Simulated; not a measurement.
Effect of the nuclear size on neutral livermorium, [Rn] 5f14 6d10 7s2 7p4. Method: Dirac Kohn-Sham, LDA (Slater exchange, Perdew-Wang correlation), spin-unpolarised, spherical densities, finite nucleus; open shells are shared between the two j in proportion to 2j + 1; Fermi nuclear charge, rms radius 6.12 fm; computed with a radial shooting solver on a logarithmic mesh with Libxc functionals. The rms radius is varied about that value; shifts are against it.

rms radius (fm),total energy shift (eV),density at nucleus (e/bohr^3),1s1/2 shift (meV),2s1/2 shift (meV),6s1/2 shift (meV),6p1/2 shift (meV),7s1/2 shift (meV),7p1/2 shift (meV),7p3/2 shift (meV)
5.2103,-1140,5.928e+07,-398000,-89300,-496,-84.8,-76.2,-7.35,3.31
5.8961,-284,5.225e+07,-98700,-22100,-123,-21.1,-18.9,-1.83,0.823
6.1226,0,5.027e+07,0.000,0.000,0.000,0.000,0.000,0.000,0.000
6.4961,468,4.732e+07,163000,36400,202,34.9,31.0,3.03,-1.36
7.4634,1680,4.104e+07,584000,130000,723,126,111,10.9,-4.89

Slopes of the eigenvalues against <r^2> in GHz/fm^2, as finite differences over the two radii next to the reference (eigenvalue slopes, not the field-shift constants of lines): 1s1/2 8500000, 2s1/2 1900000, 6s1/2 10600, 6p1/2 1820, 7s1/2 1620, 7p1/2 158, 7p3/2 -71.0.

Timing: 5 timed runs behind this took 0.25 s of wall time each, on one thread (processor not recorded).
